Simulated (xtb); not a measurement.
Species: CH$_{3}$FSi, SMILES `C[Si]F` (charge 0, multiplicity 3).

**Question.** Give a relaxed geometry from xtb 6.7.1 with GFN2-xTB.

**Answer.** Several could match; the one computed here: the end point of this relaxation (other conformers can exist; outside a Z-matrix the atoms follow the SMILES, hydrogens last).
Z-matrix (Å, degrees):
```
C
H 1 1.0818
H 1 1.0856 2 109.31
H 1 1.0857 2 109.29 3 -119.14
Si 1 1.9133 2 110.03 4 -120.41
F 5 1.6588 1 109.10 2 179.76
```
